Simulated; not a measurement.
Species: H. Configuration: 1s0.5 2p0.5 (fractional occupations, a model configuration).

Calculated with a radial shooting solver on a logarithmic mesh with Libxc functionals: non-relativistic Kohn-Sham, LDA (Slater exchange, Perdew-Zunger correlation), spin-polarised, spherical densities, point nucleus; open shells are filled with parallel spins first.

Energy parts (hartree):
| part | energy |
|---|---|
| total | -0.31736 |
| kinetic | 0.30987 |
| electron-nucleus | -0.61768 |
| Hartree | 0.14472 |
| exchange-correlation | -0.15428 |

Orbitals (lengths in bohr, moments of r in powers of bohr; <r^-3> diverges for s and p1/2; r(90%) holds 90 % of the orbital's charge):
orbital  occ.  eigenvalue (hartree)  r(90%)  <r^4>   <r^-3>    <r>
1s up     0.5              -0.40618    2.55  19.78        -  1.435
2s up       0              -0.04817    10.9   5815        -  7.129
2p up     0.5              -0.03697    10.9   5832  0.02040  6.790

The highest occupied level is 2p up at -1.006 eV. The configuration is held as typed, so some empty levels lie below it. Spin moment in Bohr magnetons: 1. The spin density at the nucleus is 0.1797 e/bohr^3 (1s 0.1797), a Fermi contact field of 9.42 T. Virial ratio -V/T = 2.02417. The density falls to 0.001 e/bohr^3 at r = 2.71 bohr.

Time and hardware: the run behind this needed 0.04 s of wall time on one thread (processor not recorded).
